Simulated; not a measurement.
Species: Es4+. Configuration: [Rn] 5f9. Calculated with a radial shooting solver on a logarithmic mesh with Libxc functionals: scalar-relativistic Kohn-Sham, MS2 meta-GGA, spin-polarised, spherical densities, finite nucleus; open shells are filled with parallel spins first (spin-orbit coupling, left out, can overturn this in heavy ions); meta-GGA in the generalised Kohn-Sham scheme; Fermi nuclear charge, rms radius 5.85 fm (estimated from 0.836 A^(1/3) + 0.57 fm).

X-ray form factor f0, the Fourier transform of the density (f0(0) = 95):

| sin(theta)/lambda (1/angstrom) | f0 (electrons) |
|---|---|
| 0.05 | 94.183 |
| 0.1 | 91.853 |
| 0.15 | 88.337 |
| 0.2 | 84.067 |
| 0.25 | 79.473 |
| 0.3 | 74.897 |
| 0.4 | 66.573 |
| 0.5 | 59.708 |
| 0.6 | 54.084 |
| 0.8 | 45.311 |
| 1 | 38.725 |
| 1.25 | 32.445 |
| 1.5 | 27.425 |
| 2 | 19.890 |

Run time: the run behind this took 0.36 s on one thread (processor not recorded).
